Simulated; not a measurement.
Values are calculated unless marked as measured or tabulated.
Problem. Isoelectronic series with 13 electrons, each ion in its NIST ground configuration. Level of theory: scalar-relativistic Kohn-Sham, LDA (Slater exchange, Perdew-Wang correlation), spin-polarised, spherical densities, finite nucleus; open shells are filled with parallel spins first (spin-orbit coupling, left out, can overturn this in heavy ions); Fermi nuclear charge, rms radius of each element as measured or else 0.836 A^(1/3) + 0.57 fm (a radial shooting solver on a logarithmic mesh with Libxc functionals). Total energies (hartree) and orbital eigenvalues (hartree):

ion,configuration,E (hartree),3p up,3s down
Er55+,[Ne] 3s2 3p1,-9788.2030,-192.4298,-203.7086
Yb57+,[Ne] 3s2 3p1,-10435.4978,-206.3407,-218.8243
W61+,[Ne] 3s2 3p1,-11805.6185,-235.7419,-251.0280
Os63+,[Ne] 3s2 3p1,-12529.7101,-251.2437,-268.1535
Pt65+,[Ne] 3s2 3p1,-13280.8111,-267.2876,-285.9900
Hg67+,[Ne] 3s2 3p1,-14059.6431,-283.8801,-304.5596
Pb69+,[Ne] 3s2 3p1,-14867.0681,-301.0277,-323.8877
Po71+,[Ne] 3s2 3p1,-15703.9376,-318.7372,-344.0002
Rn73+,[Ne] 3s2 3p1,-16571.0928,-337.0159,-364.9242

Estimate the row of Hf59+ ([Ne] 3s2 3p1).

Solution. E (hartree) -11107.7600; 3p up -220.7762; 3s down -234.5913.

Time and hardware: 10 timed runs behind this needed 0.15 to 5.9 s of wall time each (median 0.15 s), on one thread of Arm Neoverse N1. The hosts were shared with other jobs, which can slow a run.
